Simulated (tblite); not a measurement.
C5H9FNSi (doublet state).
Numbering: `[CH3:1][C:2]1[CH:3]=[CH:4][N:5]([SiH3:6])[C@@H:7]1[F:8]` (hydrogens: H9, H10, H11 on C1; H12 on C3; H13 on C4; H14, H15, H16 on Si6; H17 on C7)

Computed geometry: GFN2-xTB, gas phase. This method treats the open shell by occupation alone, without spin polarisation.

Q: List the bond lengths, angles and torsions at this level.

A: 
```csv
bond,length (Å)
C1–C2,1.482
C2–C3,1.379
C3=C4,1.383
C4–N5,1.377
N5–Si6,1.740
N5–C7,1.429
C7–F8,1.414
C2–C7,1.494
"C1–H9, C1–H10, C1–H11",1.090
C3–H12,1.073
C4–H13,1.071
"Si6–H14, Si6–H15, Si6–H16",1.462
C7–H17,1.102
```

Bonds in one row agree within 0.01 Å and their mean is given. A selection of angles:
```csv
angle,degrees
C1–C2–C3,130.3
C1–C2–C7,122.9
C3–C2–C7,106.8
C2–C3–C4,109.2
C3–C4–N5,110.7
C4–N5–Si6,128.6
C4–N5–C7,107.9
Si6–N5–C7,122.5
N5–C7–F8,109.7
C2–C7–N5,105.3
C2–C7–F8,111.7
```

Torsions: C1–C2–C3–C4 180° (antiperiplanar); C2–C3–C4–N5 -1° (synperiplanar); C3–C4–N5–Si6 172° (antiperiplanar); C4–N5–C7–F8 116° (anticlinal); C1–C2–C7–N5 -179° (antiperiplanar).

Si6 (silicon bonded to N and 3 H) is distorted tetrahedral (angles from 103.7° to 113.0°). C2 (carbon bonded to 3 C) is planar (angles 130.3°, 122.9° and 106.8°, sum 360.0°, 0.01 Å off the plane of its three neighbours). C4 (carbon bonded to C, N and H) is planar (angles 129.4°, 119.9° and 110.7°, sum 360.0°, 0.01 Å off the plane of its three neighbours). The C–N distances run from 1.377 Å (C4–N5, drawn single) to 1.429 Å (N5–C7, drawn single), a spread of 0.052 Å. The C–C distances run from 1.379 Å (C2–C3, drawn single in one of several resonance forms) to 1.494 Å (C2–C7, drawn single), a spread of 0.115 Å. C3 (carbon bonded to 2 C and H) is planar (angles 125.8°, 125.1° and 109.2°, sum 360.0°, 0.00 Å off the plane of its three neighbours). The 5-membered ring C2–C3–C4–N5–C7 has internal angles of 105.3° to 110.7° (sum 540°, against 540° for a flat polygon); it is almost planar, 0.02 Å rms from its mean plane, widest ring torsion 4°.

Point group: C1 (no symmetry element, even within 0.4 Å). Its GFN2-xTB frequencies are all real (lowest 66 cm⁻¹).

Wall times with 17 atoms in the input: GFN2-xTB harmonic vibrations run, 0.48 s; GFN2-xTB geometry optimisation, 0.84 s. They ran on one thread of Arm Neoverse V2. Each time covers all that its run computed. The hosts were shared, so the times are rough.
